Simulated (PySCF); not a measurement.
Magnetic shielding above rings: a mixed set.

NICS is the negative of the GIAO shielding at a point without a nucleus: at the ring centre (0) and 1 Å above and below it (1); zz is the component along the ring normal. Level: GIAO PBE0/pcSseg-1 (PySCF, non-relativistic, gas phase) on the GFN2-xTB geometries, one conformer each. Atom numbers follow the mapped SMILES.

Question: Order these rings by mean NICS(1)zz, lowest (most negative) first (ppm).
A. ring C3–O4–C5–C9–P11 in `[CH3:1][CH2:2][c:3]1[o:4][c:5]([C:6]([CH3:7])=[O:8])[c:9]([Cl:10])[p:11]1`
B. ring C3–C4–C5–P6–C7–P9 in `[CH3:1][O:2][c:3]1[cH:4][cH:5][p:6][c:7]([Cl:8])[p:9]1`
C. ring C6–C7–C8–C9–C10 in `[F:1][C:2]([F:3])([F:4])[O:5][C:6]1=[CH:7][CH2:8][CH:9]=[CH:10]1`
D. ring C5–C6–C7–C8–C9–O10 in `[F:1][C:2]([F:3])([F:4])[C:5]1=[CH:6][CH2:7][CH:8]=[CH:9][O:10]1`
E. ring C2–P3–C4–P5–C6 in `[CH3:1][c:2]1[p:3][cH:4][p-:5][c:6]1[CH3:7]` (charge -1)
F. ring C3–C4–C5–C6–C7 in `[CH:1]#[C:2][C:3]1=[CH:4][CH2:5][CH2:6][C:7]1=[O:8]`
G. ring C3–C4–P5–C6–P7 in `[CH3:1][CH2:2][c:3]1[cH:4][p:5][cH:6][p-:7]1` (charge -1)

Answer: G (-29.0), E (-27.0), B (-22.3), A (-19.9), C (-11.3), F (-4.9), D (8.0).

| SMILES | ring | NICS(0) | NICS(1) | NICS(1)zz | HOMA | rms pucker (Å) | ring atoms with four or more neighbours |
| --- | --- | --- | --- | --- | --- | --- | --- |
| CCc1cpc[p-]1 | 5-membered ring with 2 P; formal bonds all aromatic | -11.3 | -11.2 | -29.0 | 0.82 | 0.00 | 0 |
| Cc1pc[p-]c1C | 5-membered ring with 2 P; formal bonds all aromatic | -10.4 | -10.7 | -27.0 | 0.79 | 0.00 | 0 |
| COc1ccpc(Cl)p1 | 6-membered ring with 2 P; formal bonds all aromatic | -7.7 | -9.6 | -22.3 | 0.82 | 0.00 | 0 |
| CCc1oc(C(C)=O)c(Cl)p1 | 5-membered ring with O and P; formal bonds all aromatic | -10.0 | -9.8 | -19.9 | 0.46 | 0.00 | 0 |
| FC(F)(F)OC1=CCC=C1 | 5-membered carbocycle; formal bonds 2 double, 3 single | -5.5 | -5.7 | -11.3 | – | 0.00 | 1 |
| C#CC1=CCCC1=O | 5-membered carbocycle; formal bonds 1 double, 4 single | 0.4 | -3.4 | -4.9 | – | 0.00 | 2 |
| FC(F)(F)C1=CCC=CO1 | 6-membered ring with O; formal bonds 2 double, 4 single | 3.4 | 0.8 | 8.0 | – | 0.00 | 1 |

NICS(0) gives another order. The isotropic NICS(1) gives another order. Over the 4 rings with a HOMA value its correlation coefficient with NICS(1)zz is -0.72. HOMA uses Krygowski's 1993 parameters; it is left out where a ring has a four-coordinate atom, a triple bond, no multiple bond or a kind of bond without parameters. NICS(1) and NICS(1)zz are means over the two faces.

Time and hardware: 7 timed runs behind this (PBE0/pcSseg-1 NMR shielding; inputs of 14 to 19 atoms) took 25 s to 2.9 min of wall time each (median 34 s), on one thread of Arm Neoverse V1 (where recorded). Some hosts were shared with other jobs.
